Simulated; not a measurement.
Effect of the nuclear size on neutral meitnerium, [Rn] 5f14 6d7 7s2. Method: Dirac Kohn-Sham, BLYP, spin-unpolarised, spherical densities, finite nucleus; open shells are shared between the two j in proportion to 2j + 1; Fermi nuclear charge, rms radius 6.02 fm; computed with a radial shooting solver on a logarithmic mesh with Libxc functionals. The rms radius is varied about that value; shifts are against it.

rms radius (fm)  total energy shift (eV)  density at nucleus (e/bohr^3)  1s1/2 shift (meV)  2s1/2 shift (meV)  6s1/2 shift (meV)  6p1/2 shift (meV)  7s1/2 shift (meV)  6d5/2 shift (meV)  7p1/2 (empty) shift (meV)
5.2972                              -448                      2.988e+07            -162000             -33300               -151              -15.1              -14.2               6.08                      0.884
5.6103                              -255                      2.843e+07             -92200             -18900              -85.9              -8.63              -8.07               3.46                      0.502
6.0196                                 0                      2.675e+07              0.000              0.000              0.000              0.000              0.000              0.000                      0.000
6.435                                261                      2.525e+07              94500              19400               87.9               8.89               8.25              -3.55                     -0.513
7.4161                               888                      2.233e+07             321000              65800                298               30.4               28.0              -12.0                      -1.73

Slopes of the eigenvalues against <r^2> in GHz/fm^2, as finite differences over the two radii next to the reference (eigenvalue slopes, not the field-shift constants of lines): 1s1/2 4550000, 2s1/2 933000, 6s1/2 4230, 6p1/2 427, 7s1/2 397, 6d5/2 -171, 7p1/2 (empty) -24.7.

Timing: 5 timed runs behind this took 0.18 to 0.19 s of wall time each (median 0.18 s), on one thread (processor not recorded).
